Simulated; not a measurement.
`[SiH3][CH2][AlH][Cl]` + `N[SiH3]` → `[SiH3][NH][AlH][Cl]` + `C[SiH3]` at 298.15 K and 1 bar (ligand exchange at the Al–C bond).

Program: an electronic-structure code. Geometries: PBE0-D4/def2-TZVP. ΔE: electronic, gas phase. CCSD(T)/CBS is the MP2 limit (def2-TZVPP, def2-QZVPP) plus CCSD(T) − MP2 in def2-TZVPP, frozen cores. This one scheme is used for every species. One conformer a species, not always the lowest.

```json
{"species": "`[SiH3][CH2][AlH][Cl]`", "CCSD(T)/CBS energy (Eh)": "-1032.60790", "H − E (kJ/mol)": "178.2", "S (J/(mol·K))": "364.6"}
{"species": "`N[SiH3]`", "CCSD(T)/CBS energy (Eh)": "-346.80422", "H − E (kJ/mol)": "145.7", "S (J/(mol·K))": "264.3"}
{"species": "`[SiH3][NH][AlH][Cl]`", "CCSD(T)/CBS energy (Eh)": "-1048.70845", "H − E (kJ/mol)": "151.8", "S (J/(mol·K))": "352.3"}
{"species": "`C[SiH3]`", "CCSD(T)/CBS energy (Eh)": "-330.73916", "H − E (kJ/mol)": "173.3", "S (J/(mol·K))": "255.5"}
```

H − E and S are ideal-gas, rigid-rotor, harmonic terms from PBE0-D4/def2-TZVP, for one conformer and one mirror image of each species. 1 Eh = 2625.50 kJ/mol, R = 8.31446 J/(mol·K).

By hand: ΔE, ΔH, ΔS and ΔG.

ΔE = (-1048.70845) + (-330.73916) − (-1032.60790) − (-346.80422) = -0.03549 Eh = -93.2 kJ/mol. Δ(H − E) = 151.8 + 173.3 − 178.2 − 145.7 = 1.2, so ΔH = -92.0 kJ/mol. ΔS = 352.3 + 255.5 − 364.6 − 264.3 = -21.1 J/(mol·K). ΔG = -92.0 − 298.15 × (-21.1)/1000 = -85.7 kJ/mol.

By hand: the equilibrium constant, and the temperature at which ΔG would vanish if ΔH and ΔS stayed fixed.

log₁₀ K = −ΔG/(RT ln 10) = 15.0. ΔG = 0 at ΔH/ΔS = 4360 K, far beyond where these terms or the molecules hold.

ΔH outweighs TΔS. A doubt of 5 kJ/mol in ΔE shifts log₁₀ K by 0.9 here. Other conformers and mirror images would add mixing entropy, several J/(mol·K) or more a flexible species. Modes under 60 cm⁻¹, often nearly free rotors, make the harmonic entropy too high. These are equilibria of isolated gas molecules and say nothing of rates. Largest T1 diagnostic: 0.010 (customary marks: 0.02 for closed shells, 0.045 for open ones).

Wall times of runs on species here (7 to 10 atoms): PBE0-D4/def2-TZVPP single point (4 runs), 0.6 to 8.5 s each on 2 to 4 threads; PBE0-D4/def2-TZVP relaxation (4 runs), 2.9 s to 1.9 min each on 2 to 4 threads; MP2/def2-QZVPP single point (2 runs), 30 to 47 s each on 2 threads; CCSD(T)/def2-QZVPP single point, 49 s on 4 threads; CCSD(T)/def2-TZVPP single point (4 runs), 3.6 s to 6.2 min each on 2 to 4 threads; PBE0-D4/def2-TZVP vibrational analysis (4 runs), 15 s to 5.2 min each on 2 to 4 threads. They ran on various Arm Neoverse and Intel Xeon processors. The hosts were shared with other jobs. The program was a development build.
